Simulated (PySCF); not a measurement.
Ga2(mu-NMe2)2(H)4 (C4H16Ga2N2), SMILES C[N]([GaH2])C.[GaH2][N](C)C (of the two monomers; the molecule is their bridged dimer), neutral, multiplicity 1. Atoms are numbered in the order given.

```xyz
24

Ga     1.4628     0.0000     0.0882
Ga    -1.4628     0.0000     0.0882
N      0.0000     1.4192    -0.0501
C      0.0000     2.1219    -1.3416
C      0.0000     2.3851     1.0576
H     -0.8938     2.7628    -1.4480
H      0.8938     2.7628    -1.4480
H      0.0000     1.4019    -2.1719
H      0.8924     3.0362     1.0205
H     -0.8924     3.0362     1.0205
H      0.0000     1.8600     2.0225
H      2.0326     0.0000     1.5545
H      2.3225     0.0000    -1.2301
N      0.0000    -1.4192    -0.0501
C      0.0000    -2.3851     1.0576
C      0.0000    -2.1219    -1.3416
H     -0.8924    -3.0362     1.0205
H      0.8924    -3.0362     1.0205
H      0.0000    -1.8600     2.0225
H      0.8938    -2.7628    -1.4480
H     -0.8938    -2.7628    -1.4480
H      0.0000    -1.4019    -2.1719
H     -2.0326     0.0000     1.5545
H     -2.3225     0.0000    -1.2301
```
Charge 0, spin multiplicity 1.

Geometry: B3LYP-D3(BJ)/def2-SVP. The isomer is the one that the SMILES or the coordinates give; other isomers of the formula were not compared.

The numbers are results of KT2/pcSseg-1 run with PySCF, not measurements.

GIAO shieldings, no solvent; atoms listed in one row are averaged. δ = σ(ref) − σ: ¹⁵N against NH3 (σ = 266.2 ppm); ¹³C against TMS (σ = 185.1 ppm); ¹H against TMS (σ = 31.47 ppm), references at their B3LYP-D3(BJ)/def2-TZVP geometries, non-relativistic.

Computed chemical shifts:
| nucleus | atoms | count | δ (ppm) |
|---|---|---|---|
| ¹⁵N | N3, N14 | 2 | 46.3 |
| ¹³C | C4, C16 | 2 | 53.3 |
| ¹³C | C5, C15 | 2 | 51.5 |
| ¹H | H23, H12 | 2 | 4.99 |
| ¹H | H24, H13 | 2 | 4.91 |
| ¹H | H6, H7, H8, H20, H21, H22 | 6 | 2.99 |
| ¹H | H17, H18, H19, H9, H10, H11 | 6 | 2.90 |
